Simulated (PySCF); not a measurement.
Spectrum to structure. Method: TDDFT CAM-B3LYP/def2-SVPD, vertical, gas phase, core orbitals frozen in the response (PySCF 2.14.0, density-fitted response routines). Geometries: GFN2-xTB, one conformer each.

```csv
state,ν̃ (cm⁻¹),f,"main configurations (H = HOMO, L = LUMO)"
S1,46340,0.0042,H→L (95%)
S2,48500,0.201,H→L+1 (90%)
S3,52110,0.0091,"H→L+4 (34%), H→L+2 (28%), H→L+3 (18%)"
S4,53940,0.0065,"H→L+2 (51%), H→L+4 (23%)"
S5,55040,0.0091,"H→L+5 (49%), H→L+4 (21%), H→L+3 (15%)"
S6,56710,0.019,H-1→L+1 (72%)
S7,57600,0.011,"H→L+5 (35%), H→L+3 (27%), H→L+6 (16%)"
S8,58270,0.0034,"H-1→L (25%), H-1→L+9 (25%), H-1→L+5 (9%)"
```

Triplets computed (Tamm–Dancoff): 4.28, 5.58, 6.08 eV.

Problem. Which structure fits? All have the formula C4H8N2Si2.
A. `C=N[SiH2][SiH2]/C=C\C#N`
B. `[H]/N=C\C(C#N)=C\[SiH2][SiH3]`
C. `N#C[C@@H]1C=C1N([SiH3])[SiH3]`

Solution. C. Its S1, at 5.75 eV, is the highest among the candidates; the nearest of the others has S1 at 4.36 eV. S1 is HOMO→LUMO (95%). Löwdin shares by element: HOMO carbon 55% or more, nitrogen 25% or more (atoms not listed hold the other 20%); LUMO silicon 44%, hydrogen 14% or more (atoms not listed hold the other 43%). At the same level the other candidates give, for their lowest levels:
- `[H]/N=C\C(C#N)=C\[SiH2][SiH3]`: 4.36 eV (f 0.005); 5.27 eV (f 0.475); 6.07 eV (f 0.029); 6.42 eV (f 0.019); 6.51 eV (f 0.017); T1 3.14 eV; HOMO -9.39, LUMO -1.60 eV
- `C=N[SiH2][SiH2]/C=C\C#N`: 4.01 eV (f 0.001); 4.93 eV (f 0.001); 5.53 eV (f 0.139); 6.00 eV (f 0.020); 6.08 eV (f 0.034); T1 3.44 eV; HOMO -8.45, LUMO -0.90 eV

Conformer computed: `[N:1]#[C:2][C@@H:3]1[CH:4]=[C:5]1[N:6]([SiH3:7])[SiH3:8]`: C4–C5–N6–Si7 3°.

Time and hardware: 3 timed runs behind this (TDDFT CAM-B3LYP/def2-SVPD; inputs of 16 atoms) needed 76 s to 1.9 min of wall time each, on one thread of Arm Neoverse N1 or Arm Neoverse V1. The hosts were shared with other jobs.
